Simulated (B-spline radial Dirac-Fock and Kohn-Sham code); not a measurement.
Successive ionisation energies of rutherfordium: Dirac-Fock against NIST

These are calculated numbers from an atomic code on a B-spline grid; the model is Dirac-Fock (average of configuration) total-energy differences with a finite nucleus, the Breit interaction including its frequency dependence, and self-energy and vacuum-polarisation corrections. Each value is the difference of the configuration-average energies of two neighbouring ions in their tabulated ground configurations. Correlation and solid-state effects are left out. NIST's values refer to the lowest levels; many for high charge states are themselves semi-empirical or theoretical. Where a p, d or f shell is open in either ion the computed value averages over both j values and all terms, while the table refers to the lowest levels; that difference holds spin-orbit splitting (largest in heavy or highly charged ions), term energies where several electrons share open shells, and correlation, and it can reach 10 % or more.

```tsv
ion	configuration	computed (eV)	NIST (eV)	kind	NIST − computed (eV)
Rf	[Rn] 5f14 6d2 7s2	4.54	6.02 ± 0.04	theoretical	+1.48
Rf⁺	[Rn] 5f14 6d1 7s2	12.84	14.35 ± 0.04	theoretical	+1.51
Rf²⁺	[Rn] 5f14 7s2	22.14	23.84 ± 0.04	theoretical	+1.70
Rf³⁺	[Rn] 5f14 7s1	30.54	31.87 ± 0.04	theoretical	+1.33
Rf²⁶⁺	[Xe] 4f14 5d10	799.9	791 ± 4	theoretical	-8.94
Rf²⁷⁺	[Xe] 4f14 5d9	835.7	825 ± 4	theoretical	-10.74
Rf²⁸⁺	[Xe] 4f14 5d8	871.9	860 ± 4	theoretical	-11.93
Rf²⁹⁺	[Xe] 4f14 5d7	908.5	899 ± 4	theoretical	-9.52
Rf³⁰⁺	[Xe] 4f14 5d6	945.5	936 ± 4	theoretical	-9.49
Rf³¹⁺	[Xe] 4f14 5d5	982.9	972 ± 4	theoretical	-10.86
Rf³²⁺	[Xe] 4f14 5d4	1020.6	1036 ± 4	theoretical	+15.40
Rf³³⁺	[Xe] 4f14 5d3	1058.7	1073 ± 5	theoretical	+14.26
Rf³⁴⁺	[Xe] 4f14 5d2	1097.2	1114 ± 5	theoretical	+16.75
Rf⁵⁸⁺	[Kr] 4d10	3898.5	3857 ± 6	theoretical	-41.48
Rf⁵⁹⁺	[Kr] 4d9	3984.4	3938 ± 7	theoretical	-46.40
Rf⁶⁰⁺	[Kr] 4d8	4071.0	4025 ± 10	theoretical	-45.95
Rf⁶¹⁺	[Kr] 4d7	4158.1	4116 ± 12	theoretical	-42.14
Rf⁶²⁺	[Kr] 4d6	4245.9	4203 ± 15	theoretical	-42.95
```
